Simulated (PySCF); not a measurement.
C2H4BF3. Atoms are numbered in the order given.

```xyz
10

F     -0.5876    -2.2341     0.0000
C     -0.8345    -0.8747     0.0000
B      0.4692     0.0013     0.0000
F      1.6709    -0.5600     0.0000
C      0.3901     1.5753     0.0000
F     -0.9276     2.0187     0.0000
H     -1.4538    -0.6041     0.8790
H     -1.4538    -0.6041    -0.8790
H      0.9132     1.9883    -0.8850
H      0.9132     1.9883     0.8850
```
Charge 0, spin multiplicity 1.

Coordinates come from a B3LYP-D3(BJ)/def2-SVP optimisation. The structure was generated by enumeration, and PubChem lists no compound with its InChIKey, so it may never have been made. The values are those of a single conformer.

Level of theory: PBE/def2-TZVP (PySCF).

ESP charges are fitted to the potential on shells at 1.4 to 2.0 van der Waals radii. Atomic charges (e):

```json
[
 {"atom": "F1", "Mulliken": "-0.21", "Löwdin": "0.12", "ESP fit": "-0.23", "IAO": "-0.31", "meta-Löwdin": "-0.30"},
 {"atom": "C2", "Mulliken": "-0.03", "Löwdin": "-0.29", "ESP fit": "0.02", "IAO": "-0.14", "meta-Löwdin": "-0.06"},
 {"atom": "B3", "Mulliken": "0.15", "Löwdin": "-0.67", "ESP fit": "0.48", "IAO": "0.51", "meta-Löwdin": "0.42"},
 {"atom": "F4", "Mulliken": "-0.18", "Löwdin": "0.38", "ESP fit": "-0.26", "IAO": "-0.27", "meta-Löwdin": "-0.25"},
 {"atom": "C5", "Mulliken": "-0.02", "Löwdin": "-0.27", "ESP fit": "-0.15", "IAO": "-0.15", "meta-Löwdin": "-0.06"},
 {"atom": "F6", "Mulliken": "-0.22", "Löwdin": "0.11", "ESP fit": "-0.22", "IAO": "-0.32", "meta-Löwdin": "-0.31"},
 {"atom": "H7", "Mulliken": "0.13", "Löwdin": "0.16", "ESP fit": "0.07", "IAO": "0.17", "meta-Löwdin": "0.14"},
 {"atom": "H8", "Mulliken": "0.13", "Löwdin": "0.16", "ESP fit": "0.07", "IAO": "0.17", "meta-Löwdin": "0.14"},
 {"atom": "H9", "Mulliken": "0.12", "Löwdin": "0.15", "ESP fit": "0.11", "IAO": "0.17", "meta-Löwdin": "0.14"},
 {"atom": "H10", "Mulliken": "0.12", "Löwdin": "0.15", "ESP fit": "0.11", "IAO": "0.17", "meta-Löwdin": "0.14"}
]
```

Computed Mayer and Wiberg (Löwdin basis) orders of the bonds:
```json
[
 {"bond": "F1–C2", "Mayer": "1.01", "Wiberg": "1.66"},
 {"bond": "C2–B3", "Mayer": "1.06", "Wiberg": "1.25"},
 {"bond": "B3–F4", "Mayer": "1.30", "Wiberg": "2.10"},
 {"bond": "B3–C5", "Mayer": "1.01", "Wiberg": "1.23"},
 {"bond": "C5–F6", "Mayer": "0.99", "Wiberg": "1.63"},
 {"bond": "C2–H7", "Mayer": "0.91", "Wiberg": "0.83"},
 {"bond": "C2–H8", "Mayer": "0.91", "Wiberg": "0.83"},
 {"bond": "C5–H9", "Mayer": "0.92", "Wiberg": "0.84"},
 {"bond": "C5–H10", "Mayer": "0.92", "Wiberg": "0.84"}
]
```
